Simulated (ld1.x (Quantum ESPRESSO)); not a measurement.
# Pseudopotential generation for astatine: PAW, PBEsol, scalar-relativistic.

ld1.x (Quantum ESPRESSO) 7.5 was run on this input:

```
&input
   title='At', zed=85., rel=1, dft='PBESOL', iswitch=3,
   config='[Xe] 4f14 5d10 6s2 6p4.5',
   nld=3, rlderiv=2.55, eminld=-5.0, emaxld=5.0, deld=0.02
 /
 &inputp
   pseudotype=3, lpaw=.true., tm=.true., lloc=-1, rcloc=1.95,
   nlcc=.false.,
   which_augfun='BG', rmatch_augfun=1.20,
   file_pseudopw='At.UPF', file_wfcaegen='ae.wfc', file_wfcncgen='nc.wfc', file_beta='beta', file_chi='chi', file_wfcusgen='us.wfc'
 /
6
6S  1  0   2.00   0.00  1.45  2.00  0.0
6S  1  0   0.00  -0.80  1.45  2.00  0.0
6P  2  1   4.50   0.00  1.90  2.35  0.0
6P  2  1   0.00  -0.05  1.90  2.35  0.0
5D  3  2  10.00   0.00  1.15  1.55  0.0
5D  3  2   0.00  -2.35  1.15  1.55  0.0
 &test
   configts(1)='5d10 6s2 6p4.5'
 /
```

Command:

```bash
ld1.x < At.in > At.out
```

Resulting log (shortened: banner, matrices, multipoles, cross overlaps and the repeated all-electron block are left out):

```
Program LD1 v.7.5
     --------------------------- All-electron run ----------------------------

     At
     scalar relativistic calculation

     atomic number is 85.00
     dft =PBESOL   lsd =0 sic =0 latt =0  beta=0.20 tr2=1.0E-14
     Exchange-correlation= PBESOL
                           (   1   4  10   8   0   0   0)
     mesh =1285 r(mesh) = 100.21809 a.u. xmin = -7.00 dx = 0.01250
     1 Ry =  13.60569312 eV, c = 137.03599908

     n l     nl                  e(Ry)          e(Ha)          e(eV)
     1 0     1S 1( 2.00)     -7049.7645     -3524.8822    -95916.9321
     2 0     2S 1( 2.00)     -1278.3222      -639.1611    -17392.4599
     2 1     2P 1( 6.00)     -1087.0040      -543.5020    -14789.4434
     3 0     3S 1( 2.00)      -312.1229      -156.0615     -4246.6491
     3 1     3P 1( 6.00)      -257.8692      -128.9346     -3508.4888
     4 0     4S 1( 2.00)       -73.7296       -36.8648     -1003.1430
     4 1     4P 1( 6.00)       -55.9676       -27.9838      -761.4787
     3 2     3D 1(10.00)      -205.1451      -102.5726     -2791.1418
     5 0     5S 1( 2.00)       -14.0287        -7.0143      -190.8696
     5 1     5P 1( 6.00)        -8.9023        -4.4512      -121.1224
     4 2     4D 1(10.00)       -36.2234       -18.1117      -492.8440
     4 3     4F 1(14.00)       -14.6176        -7.3088      -198.8827
     5 2     5D 1(10.00)        -3.2286        -1.6143       -43.9272
     6 0     6S 1( 2.00)        -1.7318        -0.8659       -23.5623
     6 1     6P 1( 4.50)        -0.7707        -0.3853       -10.4858

     final scf error:  6.0E-16 reached in  26 iterations

     Etot =  -45723.671297 Ry,  -22861.835649 Ha, -622102.240130 eV

     Ekin =   52269.462720 Ry,   26134.731360 Ha,  711162.269468 eV
     Encl = -114591.939189 Ry,  -57295.969594 Ha,-1559102.758969 eV
     Eh   =   17408.985953 Ry,    8704.492976 Ha,  236861.320454 eV
     Exc  =    -810.180781 Ry,    -405.090391 Ha,  -11023.071082 eV

     normalization and overlap integrals

     s(1S/1S) =  1.000000  <r> =   0.0153  <r2> =    0.0003  r(max) =   0.0093
     s(2S/2S) =  1.000000  <r> =   0.0643  <r2> =    0.0049  r(max) =   0.0541
     s(2P/2P) =  1.000000  <r> =   0.0588  <r2> =    0.0042  r(max) =   0.0454
     s(3S/3S) =  1.000000  <r> =   0.1659  <r2> =    0.0315  r(max) =   0.1526
     s(3P/3P) =  1.000000  <r> =   0.1685  <r2> =    0.0330  r(max) =   0.1545
     s(4S/4S) =  1.000000  <r> =   0.3633  <r2> =    0.1489  r(max) =   0.3438
     s(4P/4P) =  1.000000  <r> =   0.3886  <r2> =    0.1714  r(max) =   0.3614
     s(3D/3D) =  1.000000  <r> =   0.1528  <r2> =    0.0273  r(max) =   0.1249
     s(5S/5S) =  1.000000  <r> =   0.7882  <r2> =    0.6953  r(max) =   0.7370
     s(5P/5P) =  1.000000  <r> =   0.8949  <r2> =    0.9011  r(max) =   0.8145
     s(4D/4D) =  1.000000  <r> =   0.4065  <r2> =    0.1905  r(max) =   0.3706
     s(4F/4F) =  1.000000  <r> =   0.4178  <r2> =    0.2072  r(max) =   0.3270
     s(5D/5D) =  1.000000  <r> =   1.1223  <r2> =    1.4464  r(max) =   0.9703
     s(6S/6S) =  1.000000  <r> =   1.9362  <r2> =    4.2181  r(max) =   1.7029
     s(6P/6P) =  1.000000  <r> =   2.5424  <r2> =    7.3670  r(max) =   2.1594

     ------------------------ End of All-electron run ------------------------

     --------------------- Generating PAW atomic setup --------------------

      Generating local potential from pseudized AE potential:
      Matching radius rcloc =   1.9500

      Local pseudo, rcloc= 1.930 Estimated cut-off energy=     6.64 Ry

      Computing core charge for PAW:

       r > 0.78 : true rho core
       r < 0.78 : rho core = a sin(br)/r    a=  38.84  b=   3.12

      Integrated core pseudo-charge :  15.75
      Wfc-us  6S rcutus= 1.979  Estimated cut-off energy=    12.15 Ry
      Wfc-us  6S rcutus= 1.979  Estimated cut-off energy=    13.94 Ry
      Wfc-us  6P rcutus= 2.357  Estimated cut-off energy=    13.79 Ry
      Wfc-us  6P rcutus= 2.357  Estimated cut-off energy=    15.22 Ry
      Wfc-us  5D rcutus= 1.541  Estimated cut-off energy=    50.33 Ry
      Wfc-us  5D rcutus= 1.541  Estimated cut-off energy=    56.46 Ry

     Required augmentation: BG   radius:    1.200000
     Message from routine us2paw:
     WARNING: using Bloechl style augmentation functions is not a good idea, as analytical overlap are not implemented in pwscf: use BESSEL or GAUSS instead.
     Message from routine us2paw:
     WARNING: using Bloechl style augmentation functions is not a good idea, as analytical overlap are not implemented in pwscf: use BESSEL or GAUSS instead.
     Message from routine us2paw:
     WARNING: using Bloechl style augmentation functions is not a good idea, as analytical overlap are not implemented in pwscf: use BESSEL or GAUSS instead.
     Message from routine us2paw:
     WARNING: using Bloechl style augmentation functions is not a good idea, as analytical overlap are not implemented in pwscf: use BESSEL or GAUSS instead.
     [... 1 repeated lines left out ...]
     WARNING: using Bloechl style augmentation functions is not a good idea, as analytical overlap are not implemented in pwscf: use BESSEL or GAUSS instead.
     [... 1 repeated lines left out ...]
     WARNING: using Bloechl style augmentation functions is not a good idea, as analytical overlap are not implemented in pwscf: use BESSEL or GAUSS instead.
     [... 1 repeated lines left out ...]
     WARNING: using Bloechl style augmentation functions is not a good idea, as analytical overlap are not implemented in pwscf: use BESSEL or GAUSS instead.
     [... 1 repeated lines left out ...]
     WARNING: using Bloechl style augmentation functions is not a good idea, as analytical overlap are not implemented in pwscf: use BESSEL or GAUSS instead.
     [... 1 repeated lines left out ...]
     WARNING: using Bloechl style augmentation functions is not a good idea, as analytical overlap are not implemented in pwscf: use BESSEL or GAUSS instead.
     [... 1 repeated lines left out ...]
     WARNING: using Bloechl style augmentation functions is not a good idea, as analytical overlap are not implemented in pwscf: use BESSEL or GAUSS instead.
     [... 1 repeated lines left out ...]
     WARNING: using Bloechl style augmentation functions is not a good idea, as analytical overlap are not implemented in pwscf: use BESSEL or GAUSS instead.
     [... 1 repeated lines left out ...]
     WARNING: using Bloechl style augmentation functions is not a good idea, as analytical overlap are not implemented in pwscf: use BESSEL or GAUSS instead.
     [... 1 repeated lines left out ...]
     WARNING: using Bloechl style augmentation functions is not a good idea, as analytical overlap are not implemented in pwscf: use BESSEL or GAUSS instead.
     [... 1 repeated lines left out ...]
     WARNING: using Bloechl style augmentation functions is not a good idea, as analytical overlap are not implemented in pwscf: use BESSEL or GAUSS instead.
     [... 1 repeated lines left out ...]
     WARNING: using Bloechl style augmentation functions is not a good idea, as analytical overlap are not implemented in pwscf: use BESSEL or GAUSS instead.
     [... 1 repeated lines left out ...]
     WARNING: using Bloechl style augmentation functions is not a good idea, as analytical overlap are not implemented in pwscf: use BESSEL or GAUSS instead.
     [... 1 repeated lines left out ...]
     WARNING: using Bloechl style augmentation functions is not a good idea, as analytical overlap are not implemented in pwscf: use BESSEL or GAUSS instead.
     [... 1 repeated lines left out ...]
     WARNING: using Bloechl style augmentation functions is not a good idea, as analytical overlap are not implemented in pwscf: use BESSEL or GAUSS instead.
     [... 1 repeated lines left out ...]
     WARNING: using Bloechl style augmentation functions is not a good idea, as analytical overlap are not implemented in pwscf: use BESSEL or GAUSS instead.
     [... 1 repeated lines left out ...]
     WARNING: using Bloechl style augmentation functions is not a good idea, as analytical overlap are not implemented in pwscf: use BESSEL or GAUSS instead.
     [... 1 repeated lines left out ...]
     WARNING: using Bloechl style augmentation functions is not a good idea, as analytical overlap are not implemented in pwscf: use BESSEL or GAUSS instead.
     [... 1 repeated lines left out ...]
     WARNING: using Bloechl style augmentation functions is not a good idea, as analytical overlap are not implemented in pwscf: use BESSEL or GAUSS instead.
     [... 1 repeated lines left out ...]
     WARNING: using Bloechl style augmentation functions is not a good idea, as analytical overlap are not implemented in pwscf: use BESSEL or GAUSS instead.
     [... 1 repeated lines left out ...]
     WARNING: using Bloechl style augmentation functions is not a good idea, as analytical overlap are not implemented in pwscf: use BESSEL or GAUSS instead.
     [... 1 repeated lines left out ...]
     WARNING: using Bloechl style augmentation functions is not a good idea, as analytical overlap are not implemented in pwscf: use BESSEL or GAUSS instead.
     [... 1 repeated lines left out ...]
     WARNING: using Bloechl style augmentation functions is not a good idea, as analytical overlap are not implemented in pwscf: use BESSEL or GAUSS instead.
     Gaussians generated with zeta:    21.487088

     Estimated PAW energy = -972.260015 Ryd

     ------------------- End of pseudopotential generation -------------------

     Computing logarithmic derivative in   2.55645
     Message from routine run_pseudo:
     Warning: convergence not achieved
     Computing logarithmic derivative in   2.55645
     Computing the partial wave expansion
     R is outside the sphere for l=    0 j= 0.00
     R is outside the sphere for l=    0 j= 0.00
     R is outside the sphere for l=    1 j= 0.00
     R is outside the sphere for l=    1 j= 0.00
     R is outside the sphere for l=    2 j= 0.00
     R is outside the sphere for l=    2 j= 0.00

     ---------------------- Testing the pseudopotential ----------------------

     At
     scalar relativistic calculation

     atomic number is 85.00   valence charge is 17.00
     dft = SLA  PW   PSX  PSC   lsd =0 sic =0 latt =0  beta=0.20 tr2=1.0E-14
     mesh =1285 r(mesh) = 100.21809 xmin = -7.00 dx = 0.01250

     n l     nl             e AE (Ry)        e PS (Ry)    De AE-PS (Ry)
     3 2     5D   1(10.00)       -3.22859       -3.22855       -0.00004
     1 0     6S   1( 2.00)       -1.73180       -1.73180        0.00000
     2 1     6P   1( 4.50)       -0.77069       -0.77069       -0.00000

     eps = 3.9E-12  iter =201

     Etot =  -45723.671297 Ry,  -22861.835649 Ha, -622102.240130 eV
     Etotps =  -972.260007 Ry,    -486.130004 Ha,  -13228.271295 eV

     Ekin =     379.481025 Ry,     189.740513 Ha,    5163.102374 eV
     Encl =    -699.910736 Ry,    -349.955368 Ha,   -9522.770693 eV
     Ehrt =     158.350558 Ry,      79.175279 Ha,    2154.469104 eV
     Ecxc =    -810.180854 Ry,    -405.090427 Ha,  -11023.072080 eV

     ---------------------- End of pseudopotential test ----------------------
```

Generation and configuration tests took about 5 s on one core of a shared server CPU.
